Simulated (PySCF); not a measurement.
## Simulated characterisation data

- PBE0/pcSseg-1 with gauge-including orbitals
- GFN2-xTB geometry
- run in PySCF
- no solvent, one conformer, averaged over atoms made equivalent by symmetry, fast rotation or ring inversion, relativity neglected

Referencing at the same level of theory: TMS for ¹H and ¹³C. Where no couplings were computed, multiplicities follow the n + 1 count of equivalent neighbours, and m marks all less simple cases (inequivalent or close neighbours, rings, F or P nearby). Shifts are as computed. Against solution values, carbons near 30 ppm lie about +3 ppm off and those near 130 ppm about +5 ppm. Of 1211 compounds with measured shifts, 218 miss one by over three times the rms of a fit or turn the order of signals round; such compounds aren't used in these exercises. OH and NH positions are gas-phase values without hydrogen bonding to other molecules.

**1.** `N#Cc1ccnc(N)c1`, C₆H₅N₃. ¹H NMR (500 MHz, computed): δ 8.54 (d, 1H), 6.85 (d, 1H), 6.57 (s, 1H), 4.41 (br s, 2H). ¹³C{¹H} NMR (computed): δ 162.5 (C), 156.5 (CH), 127.2 (C), 123.5 (C), 120.0 (CH), 112.6 (CH).

**2.** SMILES [SiH2](OC)OCC(=O)[SiH3], C₃H₁₀O₃Si₂. ¹H NMR (500 MHz, computed): δ 4.94 (s, 2H), 4.18 (s, 2H), 4.15 (s, 3H), 3.92 (s, 3H). ¹³C{¹H} NMR (computed): δ 253.9, 76.2, 51.2.

**3.** `InChI=1S/C7H9N3/c1-4-5-10-7(3)6(2)8-9-10/h1H,5H2,2-3H3`. ¹H NMR (500 MHz, computed): δ 5.13 (d, 2H), 2.57 (s, 3H), 2.53 (s, 3H), 1.83 (t, 1H). ¹³C{¹H} NMR (computed): δ 145.3 (C), 135.7 (C), 82.6 (C), 81.4 (CH), 39.4 (CH2), 12.8 (CH3), 10.3 (CH3).

Timing: 3 timed runs behind this (PBE0/pcSseg-1 NMR shielding; inputs of 14 to 19 atoms) needed 27 s to 2 min of wall time each, on one thread of Intel Xeon at 2.5 GHz (where recorded). Some hosts were shared with other jobs, which can slow a run.
